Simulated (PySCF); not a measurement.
Isomers of C3H11ClSi3, one GFN2-xTB conformer each. Single-point energies are computed at PBE0/pcSseg-1 (PySCF, gas phase, no added dispersion term), electronic only.

Question: Rank them by PBE0/pcSseg-1 energy, lowest first (kJ/mol).
A. `[SiH3:1]/[CH:2]=[C:3](\[Cl:4])[SiH2:5][CH2:6][SiH3:7]` with C2–C3–Si5–C6 -118°, C3–Si5–C6–Si7 59°
B. `[SiH3:1][C@@H:2]1[CH2:3][CH2:4][Si@H:5]1[SiH2:6][Cl:7]` with C4–Si5–Si6–Cl7 72°, Si1–C2–C3–C4 -139°, C2–C3–C4–Si5 13°, C3–C4–Si5–Si6 -128°, Si1–C2–Si5–C4 132°
C. `[Cl:1][CH2:2][SiH:3]1[SiH2:4][CH2:5][CH2:6][SiH2:7]1` with Cl1–C2–Si3–Si4 -50°, C2–Si3–Si4–C5 108°, Si3–Si4–C5–C6 38°, Si4–C5–C6–Si7 -56°, C5–C6–Si7–Si3 41°
D. `[Cl:1][CH:2]1[SiH2:3][CH2:4][SiH2:5][CH2:6][SiH2:7]1` with Cl1–C2–Si3–C4 67°, C2–Si3–C4–Si5 53°, Si3–C4–Si5–C6 -56°, C4–Si5–C6–Si7 56°

Answer: D (0.0), B (33.3), C (69.8), A (164.7).

As drawn, the highest has a C=C bond outside aromatic rings, which the lowest lacks. GFN2-xTB itself gives, in the same order: 70.4, 0.0, 132.2, 117.2. GFN2-xTB puts [SiH3][C@@H]1CC[Si@H]1[SiH2]Cl lowest instead; measured from each level's own lowest isomer, the values differ by up to 70.4 kJ/mol (ClC1[SiH2]C[SiH2]C[SiH2]1: 70.4 against 0.0).

Q: Which frontier levels, dipoles and rotational constants go with these structures?

A: 
| SMILES | HOMO (eV, PBE0/pcSseg-1) | LUMO (eV) | dipole (D) | A, B, C (MHz) |
| --- | --- | --- | --- | --- |
| ClC1[SiH2]C[SiH2]C[SiH2]1 | -7.82 | -0.02 | 1.20 | 1470, 1062, 815.8 |
| [SiH3][C@@H]1CC[Si@H]1[SiH2]Cl | -7.82 | -0.96 | 1.50 | 1739, 633.7, 564.6 |
| ClC[SiH]1[SiH2]CC[SiH2]1 | -7.60 | -0.85 | 1.30 | 1505, 895.5, 773.3 |
| [SiH3]/C=C(\Cl)[SiH2]C[SiH3] | -7.68 | -1.10 | 1.30 | 1671, 632.1, 581.1 |

Cost: 4 timed runs behind this (PBE0/pcSseg-1 NMR shielding; inputs of 18 atoms) needed 47 to 85 s of wall time each, on one thread of Arm Neoverse N1 or Arm Neoverse V1. The hosts were shared with other jobs.
